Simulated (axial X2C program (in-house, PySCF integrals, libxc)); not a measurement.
## Ionising AtSe

All values come from calculations with an in-house all-electron X2C program for linear molecules (integrals from PySCF), spin-free (one-electron X2C) or two-component (2c: spin–orbit coupling with atomic mean-field Coulomb and Gaunt terms, which also bring small scalar terms), in Dyall basis sets with cores contracted in-house; open shells are unrestricted.

Basis sets: At dyall-cv3z, Se dyall-cv3z.

| Hamiltonian | level | AtSe state | Re (Å) | ωe (cm⁻¹) | De (eV) |
| --- | --- | --- | --- | --- | --- |
| spin-free | HF | M_S = 1/2, Λ = 1 | 2.568 | 233.2 | 0.42 |
| spin-free | PBE0 | M_S = 1/2, Λ = 1 | 2.527 | 248.5 | 2.14 |

Adiabatic ionisation energy (minimum to minimum, no zero-point term) and constants of AtSe⁺:

| Hamiltonian | level | AtSe⁺ state | IE (eV) | Re (Å) | ωe (cm⁻¹) | De (eV) | fragments |
| --- | --- | --- | --- | --- | --- | --- | --- |
| spin-free | HF | M_S = 1, Λ = 0 | 7.80 | 2.482 | 236.6 | 1.15 | At + Se+ |
| spin-free | PBE0 | M_S = 1, Λ = 0 | 8.36 | 2.439 | 286.3 | 3.40 | At + Se+ |

Question: Add the zero-point terms to the ionisation energy at PBE0, spin-free, and say whether the electron removed was bonding.

Answer: IE0 = IE + (ωe⁺ − ωe)/2 = 8.36 + (0.002) = 8.36 eV. Re changes by -0.088 Å, so the bond shortens, as on loss of an antibonding or a polarising non-bonding electron.

Question: Close the cycle De(AtSe⁺) + IE(AtSe) = De(AtSe) + IE(Se) to find the atomic ionisation energy at PBE0, spin-free.

Answer: IE(Se) = 3.40 + 8.36 − 2.14 = 9.62 eV, for the determinants used.

Each entry is the lowest single determinant of a limited PBE0 search at one distance. De goes to single-determinant-based atoms at the same level (for ions the charge split of lowest energy) and is withheld (n/a) where an atom does not fit its ground term or J level. Main or longest-lived isotopes. One determinant is a doubtful description, or other states lie close, for AtSe, AtSe⁺; these need not be ground states, and all values refer to the states named. The functionals have no current term, which raises determinants with orbital currents.

Time and hardware: 4 timed runs behind this (inputs of 2 atoms) needed 5.5 to 13 s of wall time each, on one thread of Arm Neoverse V1 or Arm Neoverse V2. The hosts were shared with other jobs.
